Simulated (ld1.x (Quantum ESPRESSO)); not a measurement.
# Scattering properties, ultrasoft potential for V (Z = 23)

vanadium, ultrasoft, made with ld1.x (Quantum ESPRESSO) 7.5 (LDA (PZ), scalar-relativistic). Core [Ar], reference 3d2 4s0 4p0 (charge +3). Waves: 4s (bound, empty): rcut 1.40, rcutus 1.85 bohr; 4s channel at 0.6 Ry: rcut 1.40, rcutus 1.85 bohr; 4p (bound, empty): rcut 2.50, rcutus 3.05 bohr; 4p channel at -0.2 Ry: rcut 2.50, rcutus 3.05 bohr; 3d (bound): rcut 1.10, rcutus 1.15 bohr; 3d channel at -1.8 Ry: rcut 1.10, rcutus 1.15 bohr. Local part: all-electron potential smoothed inside 2.45 bohr (lloc = -1). Core correction: a·sin(br)/r model core inside 0.80 bohr. Augmentation charge: built from norm-conserving waves at rcut, not smoothed further.

The phase is arctan(r·u′/u) with u = r·R(r), unwrapped; energies in Ry, scanned from -5 to 5 Ry. A pole is an energy at which the radial function vanishes at the test radius. The pseudo phase is shifted by a multiple of π to meet the all-electron one at the reference energy, and phase errors are pseudo minus all-electron; the curves can meet again beyond the range given. Levels narrower than the energy grid can be missing from the lists of poles.

Problem. For each channel, where are the poles, and over which energies does the pseudopotential scatter like the atom?

Solution.

```tsv
channel	radius (bohr)	reference energy (Ry)	poles, all-electron	poles, pseudo	unbroken range about the reference energy with phases within 0.05 rad	phase error 1 Ry above the reference energy (rad)
s	3.31	-2.03	-1.46, 3.51	-1.46, 3.36	the whole range	+0.001
p	3.31	-1.59	-0.76, 4.22	-0.76, 3.07	below 1.4	-0.000
d	3.31	-2.74	-2.71, 0.45	-2.71, 0.46	below 2.2	+0.000
```

Note: ghost state, extra bound levels that the all-electron valence spectrum of the same l lacks: s at -100.8 eV. A true bound ghost makes a file unfit for plane-wave use.

Phases in the s channel:

```csv
E (Ry),all-electron,pseudo
-5.00,1.391,1.391
-4.48,1.370,1.370
-3.96,1.339,1.339
-3.44,1.286,1.286
-2.92,1.164,1.165
-2.40,0.498,0.499
-1.88,-1.343,-1.343
-1.36,-1.599,-1.598
-0.84,-1.709,-1.708
-0.32,-1.821,-1.819
0.20,-2.039,-2.036
0.72,-2.938,-2.934
1.24,-4.206,-4.212
1.76,-4.493,-4.499
2.28,-4.600,-4.606
2.80,-4.659,-4.666
3.32,-4.700,-4.709
3.84,-4.734,-4.747
4.36,-4.766,-4.787
4.88,-4.803,-4.842
```

The calculation behind this took 2.2 s on one thread (processor not recorded).
